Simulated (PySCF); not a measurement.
PySCF input for C2H6BFN2, SMILES C/N=C/B(N)F, PBE/def2-TZVP. Geometry: B3LYP-D3(BJ)/def2-SVP. The structure was generated by enumeration; whether it is a known compound was not checked. The values are those of a single conformer.

```python
import numpy as np
from pyscf import gto, scf, dft, lo
from pyscf.data import radii
from pyscf.prop.polarizability import rks as pol

mol = gto.M(
    atom='''
    C     0.06622446    2.69343125   -0.00000000
    N    -0.34978953    1.31306810    0.00000000
    C     0.53148808    0.38975072   -0.00000000
    B     0.07210075   -1.12332448   -0.00000000
    N    -1.28296692   -1.43591864    0.00000000
    F     1.00365963   -2.09407898   -0.00000000
    H     1.16696338    2.83221122    0.00000000
    H    -0.35798400    3.20315053   -0.88220277
    H    -0.35798400    3.20315053    0.88220276
    H     1.61637080    0.64427570    0.00000001
    H    -1.65615088   -2.37656754   -0.00000000
    H    -1.96163571   -0.68202529   -0.00000000
    ''',
    basis='def2-TZVP',
    charge=0,
    spin=0,
    symmetry=True,
    max_memory=1600,
    verbose=4,
)
mf = dft.RKS(mol, xc='pbe').density_fit(auxbasis='def2-universal-jkfit')
mf.grids.level = 3
mf.conv_tol = 1e-10
mf.max_cycle = 100
mf.kernel()
mf.analyze()

# [left out here: the lines that compute and print the populations, bond orders and multipoles]
```

Program output:

```
PySCF version 2.14.0

[INPUT] verbose = 4
[INPUT] num. atoms = 12
[INPUT] num. electrons = 46
[INPUT] charge = 0
[INPUT] spin (= nelec alpha-beta = 2S) = 0
[INPUT] symmetry True subgroup None
[INPUT] Mole.unit = angstrom
[INPUT] Symbol           X                Y                Z      unit          X                Y                Z       unit  Magmom
[INPUT]  1 C      0.066224460000   2.693431250000   0.000000000000 AA    0.125146092147   5.089847397845   0.000000000000 Bohr   0.0
[INPUT]  2 N     -0.349789530000   1.313068100000   0.000000000000 AA   -0.661006412940   2.481339091903   0.000000000000 Bohr   0.0
[INPUT]  3 C      0.531488080000   0.389750720000   0.000000000000 AA    1.004366909671   0.736522117652   0.000000000000 Bohr   0.0
[INPUT]  4 B      0.072100750000  -1.123324480000   0.000000000000 AA    0.136250670876  -2.122775616219   0.000000000000 Bohr   0.0
[INPUT]  5 N     -1.282966920000  -1.435918640000   0.000000000000 AA   -2.424456105677  -2.713492966758   0.000000000000 Bohr   0.0
[INPUT]  6 F      1.003659630000  -2.094078980000   0.000000000000 AA    1.896641822982  -3.957235755409   0.000000000000 Bohr   0.0
[INPUT]  7 H      1.166963380000   2.832211220000   0.000000000000 AA    2.205241185597   5.352103532720   0.000000000000 Bohr   0.0
[INPUT]  8 H     -0.357984000000   3.203150530000  -0.882202770000 AA   -0.676491716976   6.053077237455  -1.667121621633 Bohr   0.0
[INPUT]  9 H     -0.357984000000   3.203150530000   0.882202760000 AA   -0.676491716976   6.053077237455   1.667121602735 Bohr   0.0
[INPUT] 10 H      1.616370800000   0.644275700000   0.000000010000 AA    3.054498127744   1.217504621712   0.000000018897 Bohr   0.0
[INPUT] 11 H     -1.656150880000  -2.376567540000   0.000000000000 AA   -3.129671584157  -4.491061767131   0.000000000000 Bohr   0.0
[INPUT] 12 H     -1.961635710000  -0.682025290000   0.000000000000 AA   -3.706954248067  -1.288841008127   0.000000000000 Bohr   0.0

nuclear repulsion = 211.898084801052
point group symmetry = Cs
symmetry origin: [ 4.10810034e-09 -1.23243014e-09 -6.25473081e-18]
symmetry axis x: [1.00000000e+00 1.18665279e-09 6.08303746e-10]
symmetry axis y: [ 1.18665279e-09 -1.00000000e+00  1.70330150e-10]
symmetry axis z: [-6.08303747e-10  1.70330190e-10  1.00000000e+00]
num. orbitals of irrep A' = 152
num. orbitals of irrep A" = 70
number of shells = 90
number of NR pGTOs = 324
number of NR cGTOs = 222
basis = def2-TZVP
ecp = {}


[settings echo left out]
init E= -314.251949636781
HOMO (A') = -0.289731287549959  LUMO (A") = -0.137984898563478  gap/eV = 4.12923
cycle= 1 E= -313.76909309798  delta_E= 0.483  |g|= 0.692  |ddm|= 2.59
HOMO (A') = -0.141636635349588  LUMO (A") = -0.0159303287277657  gap/eV = 3.42064
cycle= 2 E= -313.595836784242  delta_E= 0.173  |g|= 1.21  |ddm|=  1.9
HOMO (A') = -0.206583044441864  LUMO (A") = -0.0709976487432987  gap/eV = 3.68947
cycle= 3 E= -313.859841387437  delta_E= -0.264  |g|= 0.167  |ddm|= 1.32
HOMO (A') = -0.2096914438713  LUMO (A") = -0.0804784880678779  gap/eV = 3.51606
cycle= 4 E= -313.864075452979  delta_E= -0.00423  |g|= 0.0948  |ddm|= 0.151
HOMO (A') = -0.216927032125252  LUMO (A") = -0.0818927350990744  gap/eV = 3.67447
cycle= 5 E= -313.865761481392  delta_E= -0.00169  |g|= 0.0433  |ddm|= 0.08
HOMO (A') = -0.212530278408789  LUMO (A") = -0.0787098900435814  gap/eV = 3.64144
cycle= 6 E= -313.866178974665  delta_E= -0.000417  |g|= 0.00535  |ddm|= 0.0371
HOMO (A') = -0.212892414645598  LUMO (A") = -0.0791074631724445  gap/eV = 3.64047
cycle= 7 E= -313.866184884497  delta_E= -5.91e-06  |g|= 0.00242  |ddm|= 0.00525
HOMO (A') = -0.21285306822276  LUMO (A") = -0.0791064276876754  gap/eV = 3.63943
cycle= 8 E= -313.866185976903  delta_E= -1.09e-06  |g|= 0.000631  |ddm|= 0.00177
HOMO (A') = -0.21280924282685  LUMO (A") = -0.0790777082757599  gap/eV = 3.63902
cycle= 9 E= -313.866186053478  delta_E= -7.66e-08  |g|= 0.000255  |ddm|= 0.000536
HOMO (A') = -0.212820536204411  LUMO (A") = -0.0790891573306347  gap/eV = 3.63902
cycle= 10 E= -313.866186066584  delta_E= -1.31e-08  |g|= 5.87e-05  |ddm|= 0.000183
HOMO (A') = -0.212823034844455  LUMO (A") = -0.0790885391920526  gap/eV = 3.63910
cycle= 11 E= -313.866186066839  delta_E= -2.55e-10  |g|= 5.08e-05  |ddm|= 6.73e-05
HOMO (A') = -0.212821497795833  LUMO (A") = -0.0790881885475139  gap/eV = 3.63907
cycle= 12 E= -313.866186067424  delta_E= -5.85e-10  |g|= 1.86e-06  |ddm|= 3.07e-05
HOMO (A') = -0.212821439434766  LUMO (A") = -0.0790880115766903  gap/eV = 3.63907
cycle= 13 E= -313.866186067424  delta_E= -7.96e-13  |g|= 1.47e-06  |ddm|= 3.7e-06
HOMO (A') = -0.212821409955072  LUMO (A") = -0.0790881893029841  gap/eV = 3.63907
Extra cycle  E= -313.866186067421  delta_E= 3.52e-12  |g|= 3.88e-06  |ddm|= 4.1e-06
converged SCF energy = -313.866186067421
**** SCF Summaries ****
Total Energy =                        -313.866186067420813
Nuclear Repulsion Energy =             211.898084801051965
One-electron Energy =                 -848.550434104117585
[...]
pop of  1 N 4f+1          0.00017
pop of  1 N 4f+2          0.00003
pop of  1 N 4f+3          0.00049
pop of  2 C 1s            1.99985
pop of  2 C 2s            1.02794
pop of  2 C 3s            0.00460
pop of  2 C 4s            0.00169
pop of  2 C 5s            0.00021
pop of  2 C 2px           1.04321
pop of  2 C 2py           1.08875
pop of  2 C 2pz           0.89785
pop of  2 C 3px           0.00636
pop of  2 C 3py           0.00420
pop of  2 C 3pz           0.00189
pop of  2 C 4px           0.00078
pop of  2 C 4py           0.00117
pop of  2 C 4pz           0.00014
pop of  2 C 3dxy          0.00194
pop of  2 C 3dyz          0.00072
pop of  2 C 3dz^2         0.00185
pop of  2 C 3dxz          0.00074
pop of  2 C 3dx2-y2       0.00192
pop of  2 C 4dxy          0.00048
pop of  2 C 4dyz          0.00007
pop of  2 C 4dz^2         0.00014
pop of  2 C 4dxz          0.00010
pop of  2 C 4dx2-y2       0.00042
pop of  2 C 4f-3          0.00055
pop of  2 C 4f-2          0.00002
pop of  2 C 4f-1          0.00045
pop of  2 C 4f+0          0.00029
pop of  2 C 4f+1          0.00048
pop of  2 C 4f+2          0.00005
pop of  2 C 4f+3          0.00081
pop of  3 B 1s            1.99955
pop of  3 B 2s            0.70175
pop of  3 B 3s            0.00747
pop of  3 B 4s            0.00056
pop of  3 B 5s            0.00103
pop of  3 B 2px           0.65081
pop of  3 B 2py           0.68554
pop of  3 B 2pz           0.54718
pop of  3 B 3px           0.01534
pop of  3 B 3py           0.01684
pop of  3 B 3pz           0.00161
pop of  3 B 4px           0.00173
pop of  3 B 4py           0.00156
pop of  3 B 4pz           0.00046
pop of  3 B 3dxy          0.00097
pop of  3 B 3dyz          0.00163
pop of  3 B 3dz^2         0.00091
pop of  3 B 3dxz          0.00484
pop of  3 B 3dx2-y2       0.00324
pop of  3 B 4dxy          0.00126
pop of  3 B 4dyz          0.00015
pop of  3 B 4dz^2         0.00017
pop of  3 B 4dxz          0.00012
pop of  3 B 4dx2-y2       0.00080
pop of  3 B 4f-3          0.00041
pop of  3 B 4f-2          0.00008
pop of  3 B 4f-1          0.00047
pop of  3 B 4f+0          0.00049
pop of  3 B 4f+1          0.00062
pop of  3 B 4f+2          0.00003
pop of  3 B 4f+3          0.00064
pop of  4 N 1s            1.99989
pop of  4 N 2s            1.23941
pop of  4 N 3s            0.00222
pop of  4 N 4s            0.00136
pop of  4 N 5s            0.00005
pop of  4 N 2px           1.32198
pop of  4 N 2py           1.23819
pop of  4 N 2pz           1.61757
pop of  4 N 3px           0.00165
pop of  4 N 3py           0.00275
pop of  4 N 3pz           0.01252
pop of  4 N 4px           0.00042
pop of  4 N 4py           0.00146
pop of  4 N 4pz           0.00029
pop of  4 N 3dxy          0.00109
pop of  4 N 3dyz          0.00010
pop of  4 N 3dz^2         0.00286
pop of  4 N 3dxz          0.00002
pop of  4 N 3dx2-y2       0.00097
pop of  4 N 4dxy          0.00021
pop of  4 N 4dyz          0.00004
pop of  4 N 4dz^2         0.00025
pop of  4 N 4dxz          0.00005
pop of  4 N 4dx2-y2       0.00013
pop of  4 N 4f-3          0.00040
pop of  4 N 4f-2          0.00001
pop of  4 N 4f-1          0.00048
pop of  4 N 4f+0          0.00033
pop of  4 N 4f+1          0.00045
pop of  4 N 4f+2          0.00000
pop of  4 N 4f+3          0.00082
pop of  5 F 1s            1.99995
pop of  5 F 2s            1.77531
pop of  5 F 3s            0.00288
pop of  5 F 4s            0.00077
pop of  5 F 5s            0.00001
pop of  5 F 2px           1.83016
pop of  5 F 2py           1.82374
pop of  5 F 2pz           1.85008
pop of  5 F 3px           0.00223
pop of  5 F 3py           0.00210
pop of  5 F 3pz           0.00136
pop of  5 F 4px           0.00017
pop of  5 F 4py           0.00017
pop of  5 F 4pz           0.00012
pop of  5 F 3dxy          0.00339
pop of  5 F 3dyz          0.00071
pop of  5 F 3dz^2         0.00110
pop of  5 F 3dxz          0.00066
pop of  5 F 3dx2-y2       0.00105
pop of  5 F 4dxy          0.00056
pop of  5 F 4dyz          0.00007
pop of  5 F 4dz^2         0.00019
pop of  5 F 4dxz          0.00006
pop of  5 F 4dx2-y2       0.00008
pop of  5 F 4f-3          0.00010
pop of  5 F 4f-2          0.00004
pop of  5 F 4f-1          0.00004
pop of  5 F 4f+0          0.00002
pop of  5 F 4f+1          0.00004
pop of  5 F 4f+2          0.00000
pop of  5 F 4f+3          0.00012
pop of  6 H 1s            0.90243
pop of  6 H 2s            0.00478
pop of  6 H 3s            0.00252
pop of  6 H 2px           0.00068
pop of  6 H 2py           0.00018
pop of  6 H 2pz           0.00004
pop of  7 H 1s            0.85935
pop of  7 H 2s            0.00463
pop of  7 H 3s            0.00257
pop of  7 H 2px           0.00017
pop of  7 H 2py           0.00020
pop of  7 H 2pz           0.00045
pop of  8 H 1s            0.85935
pop of  8 H 2s            0.00463
pop of  8 H 3s            0.00257
pop of  8 H 2px           0.00017
pop of  8 H 2py           0.00020
pop of  8 H 2pz           0.00045
pop of  9 H 1s            0.91397
pop of  9 H 2s            0.00625
pop of  9 H 3s            0.00278
pop of  9 H 2px           0.00071
pop of  9 H 2py           0.00023
pop of  9 H 2pz           0.00009
pop of  10 H 1s           0.74260
pop of  10 H 2s           0.00625
pop of  10 H 3s           0.00440
pop of  10 H 2px          0.00013
pop of  10 H 2py          0.00049
pop of  10 H 2pz          0.00130
pop of  11 H 1s           0.72901
pop of  11 H 2s           0.00717
pop of  11 H 3s           0.00465
pop of  11 H 2px          0.00034
pop of  11 H 2py          0.00051
pop of  11 H 2pz          0.00121
 [note: PySCF takes these on meta-Lowdin orbitals]
 ** Mulliken atomic charges  **
charge of    0C =     -0.24877
charge of    1N =     -0.20058
charge of    2C =     -0.08966
charge of    3B =      0.35175
charge of    4N =     -0.44796
charge of    5F =     -0.29729
charge of    6H =      0.08937
charge of    7H =      0.13263
charge of    8H =      0.13263
charge of    9H =      0.07597
charge of   10H =      0.24483
charge of   11H =      0.25711
Dipole moment(X, Y, Z, Debye): -1.05884,  0.83898, -0.00000
Mulliken charges [-0.2581 -0.1499 -0.1523  0.3359 -0.4212 -0.242   0.0856  0.1329  0.1329
  0.0642  0.2315  0.2405] spin [0. 0. 0. 0. 0. 0. 0. 0. 0. 0. 0. 0.]
lowdin charges [-0.344   0.1146 -0.1601 -0.8696  0.0869  0.3188  0.1029  0.1246  0.1246
  0.1271  0.1822  0.1919] spin [0. 0. 0. 0. 0. 0. 0. 0. 0. 0. 0. 0.]
meta_lowdin charges [-0.2488 -0.2006 -0.0897  0.3517 -0.448  -0.2973  0.0894  0.1326  0.1326
  0.076   0.2448  0.2571] spin [0. 0. 0. 0. 0. 0. 0. 0. 0. 0. 0. 0.]
IAO charges [-0.3196 -0.2312 -0.1357  0.4597 -0.5648 -0.3208  0.1149  0.1622  0.1622
  0.1007  0.2796  0.2928] spin [0. 0. 0. 0. 0. 0. 0. 0. 0. 0. 0. 0.]
bond order C1-N2: Mayer 1.003, Wiberg (Lowdin) 1.415
bond order C1-C3: Mayer 0.046, Wiberg (Lowdin) 0.297
bond order N2-C3: Mayer 1.794, Wiberg (Lowdin) 2.198
bond order N2-B4: Mayer 0.058, Wiberg (Lowdin) 0.293
bond order C3-B4: Mayer 0.976, Wiberg (Lowdin) 1.156
bond order C3-N5: Mayer -0.022, Wiberg (Lowdin) 0.135
bond order B4-N5: Mayer 1.414, Wiberg (Lowdin) 1.862
bond order B4-F6: Mayer 1.192, Wiberg (Lowdin) 2.025
bond order N5-F6: Mayer 0.005, Wiberg (Lowdin) 0.109
bond order C1-H7: Mayer 0.951, Wiberg (Lowdin) 0.911
bond order C1-H8: Mayer 0.951, Wiberg (Lowdin) 0.908
bond order C1-H9: Mayer 0.951, Wiberg (Lowdin) 0.908
bond order C3-H10: Mayer 0.914, Wiberg (Lowdin) 0.821
bond order B4-H10: Mayer 0.017, Wiberg (Lowdin) 0.103
bond order B4-H11: Mayer 0.025, Wiberg (Lowdin) 0.135
bond order N5-H11: Mayer 0.910, Wiberg (Lowdin) 0.895
bond order B4-H12: Mayer 0.028, Wiberg (Lowdin) 0.141
bond order N5-H12: Mayer 0.891, Wiberg (Lowdin) 0.872
dipole / D [-1.0588  0.839  -0.    ] traceless quadrupole (Buckingham) / D A [[ 0.554   7.9494  0.    ]
 [ 7.9494  2.6675 -0.    ]
 [ 0.     -0.     -3.2215]]
ESP charges [-0.3042 -0.3294  0.2796  0.2834 -0.7527 -0.2343  0.0993  0.1455  0.1455
 -0.0088  0.3868  0.2892]
Isotropic polarizability 58.028861399
Polarizability anisotropy 32.0114691928
```

The run converged.

Cost: around 100 core-seconds (rough).
